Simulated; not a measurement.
Values are calculated unless marked as measured or tabulated.
Co III, 25 electrons, occupied as [Ne] 3s1.75 3p6 3d7 4s0.25 (fractional occupations, a model configuration).

Code: a radial shooting solver on a logarithmic mesh with Libxc functionals. Model: non-relativistic Kohn-Sham, SCAN, spin-polarised, spherical densities, point nucleus; open shells are filled with parallel spins first; meta-GGA in the generalised Kohn-Sham scheme.

Energy parts (hartree):
| part | energy |
|---|---|
| total | -1380.96874 |
| kinetic | 1379.96123 |
| electron-nucleus | -3272.01594 |
| Hartree | 569.83823 |
| exchange-correlation | -58.75226 |

Orbitals (lengths in bohr, moments of r in powers of bohr; <r^-3> diverges for s and p1/2):
orbital,occ.,eigenvalue (hartree),<r^-3>
1s up,1,-277.9437,-
1s down,1,-277.9363,-
2s up,1,-33.62699,-
2s down,1,-33.53854,-
2p up,3,-29.23169,527.8
2p down,3,-29.16356,529.5
3s up,1,-4.65691,-
3s down,0.75,-4.47277,-
3p up,3,-3.31954,66.53
3p down,3,-3.13751,65.04
3d up,5,-1.13902,6.369
3d down,2,-0.96967,6.030
4s up,0.25,-0.78670,-

The highest occupied level is 4s up at -21.407 eV. The electron density at the nucleus is 1.335e+04 e/bohr^3. Virial ratio -V/T = 2.00073. Summed over all electrons, <r^2> = 16.96 bohr^2, which gives a Langevin (diamagnetic) susceptibility term of -13.4 x 10^-6 cm^3/mol. Spin moment in Bohr magnetons: 3.5. The density falls to 0.001 e/bohr^3 at r = 3.16 bohr.

Empty levels of this run are not shown, since the potential may be unsettled where no density lies.

The calculation behind this took 0.13 s of wall time on one thread (processor not recorded).
